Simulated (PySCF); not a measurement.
# Checking a proposed structure

A compound C₁₀H₁₄ gives the data below (simulated from a calculation) and was assigned the structure `CCc1ccc(CC)cc1`.

¹³C{¹H} NMR (computed): δ 156.2 (C), 133.5 (CH, 2C), 131.2 (CH), 131.0 (CH, 2C), 35.0 (C), 33.0 (CH3, 3C).

¹H NMR (600 MHz, computed): δ 7.49 (m, 2H), 7.43 (m, 2H), 7.32 (m, 1H), 1.27 (s, 9H).

How the numbers were obtained: PBE0-D3(BJ)/def2-SVP geometry, PBE0/pcSseg-1 with gauge-including orbitals, in PySCF 2.14 (single conformer, fast rotation and ring inversion assumed for equivalent nuclei, relativity neglected, no solvent).

Chemical shifts δ = σref − σ; ¹H (σ = 31.27 ppm), ¹³C (σ = 184.41 ppm) against TMS, all at this level.

Task: Compare with the shifts computed for the proposed structure, pairing carbons in order of shift.

Result: Atom-mapped SMILES (the numbers label the heavy atoms): `[CH3:1][CH2:2][c:3]1[cH:4][cH:5][c:6]([CH2:7][CH3:8])[cH:9][cH:10]1`; H(Xn) means a hydrogen on atom n.

```json
{"atom": "C3", "computed for proposal": "147.8", "given list": "156.2", "difference": "-8.4"}
{"atom": "C6", "computed for proposal": "147.8", "given list": "133.5", "difference": "+14.3"}
{"atom": "C4", "computed for proposal": "134.1", "given list": "133.5", "difference": "+0.6"}
{"atom": "C5", "computed for proposal": "134.1", "given list": "131.2", "difference": "+2.9"}
{"atom": "C9", "computed for proposal": "134.1", "given list": "131.0", "difference": "+3.1"}
{"atom": "C10", "computed for proposal": "134.1", "given list": "131.0", "difference": "+3.1"}
{"atom": "C2", "computed for proposal": "33.0", "given list": "35.0", "difference": "-2.0"}
{"atom": "C7", "computed for proposal": "33.0", "given list": "33.0", "difference": "+0.0"}
{"atom": "C1", "computed for proposal": "21.3", "given list": "33.0", "difference": "-11.7"}
{"atom": "C8", "computed for proposal": "21.3", "given list": "33.0", "difference": "-11.7"}
```

The rms difference is 7.6 ppm and the largest +14.3 ppm at C6 (substituted aromatic carbon). The proposal also would give 4 carbon signals, not 6. The carbon types in order of shift don't match either: C, C, CH, CH, CH, CH, CH2, CH2, CH3, CH3 for the proposal against C, CH, CH, CH, CH, CH, C, CH3, CH3, CH3 in the data. The proposal doesn't fit.

Task: Which isomer fits?

Result: tert-butylbenzene (CC(C)(C)c1ccccc1).

1. Carbon types of the structure: 2 × C, 5 × CH, 3 × CH3, which accounts for all hydrogens.
2. δC 156.2: substituted aromatic carbon.
3. δC 133.5, 131.2, 131.0: aromatic CH; the aromatic region.
4. δC 35.0: quaternary sp3 carbon on an aromatic ring; aliphatic region, no heteroatom directly attached.
5. δH 7.49, 7.43, 7.32: hydrogen on an aromatic CH; it sits in the deshielding region of the aromatic ring current.

This is the structure that produced the data.

Shifts are as computed. Against solution values, carbons near 30 ppm lie about +2 ppm off and those near 130 ppm about +5 ppm. Of 1211 compounds with measured shifts, 218 miss one by over three times the rms of a fit or turn the order of signals round; such compounds aren't used in these exercises. No couplings were computed; multiplicities are counted from neighbouring protons, with m where these are inequivalent, close in shift, in a saturated or five-membered ring or joined by F or P, and br s for small geminal =CH2 splittings.

Of two timed runs behind this (PBE0/pcSseg-1 NMR shielding; inputs of 24 atoms), the shorter took 52 s of wall time and the longer 61 s, on one thread of Arm Neoverse V1 (where recorded). Some hosts were shared with other jobs.
